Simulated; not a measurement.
One composition, many first guesses: [PH3]+. Multiplicity 2 throughout.

The numbers are results of frozen-core MP2/def2-TZVP, unrestricted, not measurements.

```tsv
	start	first stationary point	final structure	point group	ΔE (kcal/mol)
A	pyramidal, angles summing to 284°	minimum	same bonds, pyramidal, angles summing to 339°	C3v	0.0
B	T-shaped	first-order saddle (D3h; trigonal planar; against the end: another conformation or arrangement)	same bonds, pyramidal, angles summing to 339°	C3v	0.0
C	trigonal planar	first-order saddle (D3h; trigonal planar; against the end: another conformation or arrangement)	same bonds, pyramidal, angles summing to 339°	C3v	0.0
```

A symmetric start tends to keep its symmetry and may stop on a saddle point; such points were followed down their imaginary modes. ΔE is the electronic energy of the final structure above the lowest one found. Bonds are judged by distance (1.2 times the sum of covalent radii, 1.32 for bridging hydrogen, 1.5 where pieces are held stiffly; atoms across a flat four-ring of two O, N, S or halogen bridges, and doubly bridged s-block atoms, are not joined). These are local relaxations, not a global search.
